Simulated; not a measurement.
One change: `BC[SiH](N)Cl` becomes `N[SiH](N)Cl`.

PBE0-D4/def2-TZVP geometries, multiplicity 1. Each molecule was computed in one conformer, which needn't be the lowest.

| property | `BC[SiH](N)Cl` |
| --- | --- |
| LUMO energy (B3LYP/def2-TZVPP) / eV | -1.50 |
| LUMO energy (ωB97M-V/def2-TZVPP) / eV | 0.64 |
| HOMO energy (B3LYP/def2-TZVPP) / eV | -7.75 |
| size of the dipole moment (ωB97M-V/def2-TZVPP) / D | 2.65 |
| HOMO–LUMO gap (PBE0/def2-TZVPP) / eV | 6.73 |
| HOMO–LUMO gap (PBE/def2-TZVPP) / eV | 4.31 |

Question: Give the same properties after the change, and the shifts. (An estimate is asked.)

Answer: The calculation gave: 
```csv
property,`N[SiH](N)Cl`,shift
LUMO energy (B3LYP/def2-TZVPP) / eV,0.59,2.09
LUMO energy (ωB97M-V/def2-TZVPP) / eV,2.35,1.71
HOMO energy (B3LYP/def2-TZVPP) / eV,-7.49,0.26
size of the dipole moment (ωB97M-V/def2-TZVPP) / D,2.10,-0.55
HOMO–LUMO gap (PBE0/def2-TZVPP) / eV,8.68,1.95
HOMO–LUMO gap (PBE/def2-TZVPP) / eV,6.39,2.08
```

With PBE0 the HOMO rises by 0.28 eV and the LUMO rises by 2.23 eV, so the gap widens by about 1.95 eV. PBE moves the HOMO by 0.31 eV and ωB97M-V by 0.26 eV. Dipoles are sizes alone; their direction can turn.

B3LYP here is the variant with VWN-RPA as its local correlation; programs differ in this.

Positive LUMOs are unbound, so they and the gaps depend on the basis.

Wall times of runs on species here (9 to 12 atoms): PBE0-D4/def2-TZVPP single point (2 runs), 3.2 to 5.5 s each on 2 to 4 threads; B97M-V/def2-TZVPP single point, 13 s on 2 threads; PBE0-D4/def2-TZVP relaxation (2 runs), 35 to 72 s each on 2 to 4 threads; PBE0-D4/def2-TZVP vibrational analysis, 2.4 min on 2 threads. The processor was Arm Neoverse V2 (where recorded). Some hosts were shared, so the times are rough. The program was a development build.
